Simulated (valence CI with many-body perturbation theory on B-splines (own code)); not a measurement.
The numbers below are computed, except where a source is named.
## From CI to CI+MBPT in Db23+

Method: configuration interaction combined with many-body perturbation theory (CI+MBPT): four valence electrons over a frozen Dirac-Fock core [Xe] 4f14 5d10, a basis of 8 s, 8 p, 9 d, 9 f, 6 g, 3 h, 2 i functions for each j, with the one-electron correlation potential Σ1, the two-electron term Σ2, the three-electron term Σ3, Breit, model QED; selected CI, second order for the rest (own B-spline code, finite nucleus).

No measured levels were compared; by estimate terms of the open shell hold to a few per cent of their energy, and close levels can change places; configurations with another count of f electrons can be misplaced by thousands of cm⁻¹. Core correlation moves these levels by up to 19000 cm⁻¹, and in measured spectra 5 to 20 % of such shifts remained as error; rates that hang on mixing are uncertain with them. The start configuration was taken from a lighter ion of the sequence.

Each rung adds one term. CI alone is the Dirac-Coulomb CI over the frozen core; QED comes last and gives the full result, which names the levels. Energies are above (5f5/2^2 6s^2) J=4 on the same rung, in cm⁻¹.

Levels are named by their leading jj configuration (3d3/2^4 stands for four electrons in 3d with j = 3/2), which in mixed levels can hold well under half, so a name can repeat and another be missing. Letters in brackets count levels of one name in rising energy.

```tsv
Level	CI alone	Σ1	Σ2	Σ3	Breit	QED	Full
(5f5/2^2 6s^2) J=2	12765	+75	-493	+29	+118	+11	12505
(5f5/2 5f7/2 6s^2) J=5	37918	+1128	+560	-53	-1079	+166	38640
(5f5/2 5f7/2 6s^2) J=4	44790	+1137	+919	+4.0	-1018	+168	46002
(5f5/2 5f7/2 6s^2) J=3	45426	+1149	+350	-12	-933	+166	46146
(5f5/2^2 6s^2) J=0	48968	+237	-1918	+149	+177	+8.8	47622
(5f5/2 5f7/2 6s^2) J=6	61648	+1443	-556	-46	-1444	+200	61246
(5f5/2^3 6s) J=4	80426	+2713	-12000	+243	-4129	-4369	62884
(5f5/2 5f7/2 6s^2) J=2	65077	+1176	-897	+33	-877	+162	64675
(5f5/2^3 6s) J=5	90000	+2787	-11056	+129	-4249	-4376	73236
(5f5/2 5f7/2 6s^2) J=1	74574	+1218	-1663	+124	-751	+162	73665
(5f5/2^3 6s) J=1	104812	+2798	-12439	+348	-3934	-4366	87220
(5f7/2^2 6s^2) J=4	86087	+2288	+1505	-37	-2079	+331	88094
(5f7/2^2 6s^2) J=6	90658	+2018	-714	-73	-1983	+296	90204
(5f5/2^3 6s) J=2 [a]	108683	+2815	-11930	+400	-3976	-4370	91622
(5f5/2^3 6s) J=2 [b]	118272	+2899	-13059	+350	-4006	-4354	100103
(5f5/2^2 5f7/2 6s) J=6 [a]	117108	+3846	-10641	+241	-5275	-4216	101062
(5f5/2^2 5f7/2 6s) J=5 [a]	121808	+3647	-10726	+77	-5021	-4262	105524
(5f5/2^3 6s) J=3	123532	+3005	-12373	+287	-4140	-4347	105964
(5f7/2^2 6s^2) J=2	107806	+2304	-230	+9.2	-1881	+329	108336
```

The middle columns are the shifts that each term adds.

(1) How does the ionisation energy move along the ladder, and which term matters most?

Results:

(1) CI alone 540.33, + Σ1 543.10, + Σ2 545.27, + Σ3 545.18, + Breit 545.18, + QED 545.29 eV. The largest step is Σ1, 2.77 eV.

The calculation behind this took 7.5 min of wall time on one thread of Arm Neoverse V1. The host was shared, so the time is rough.
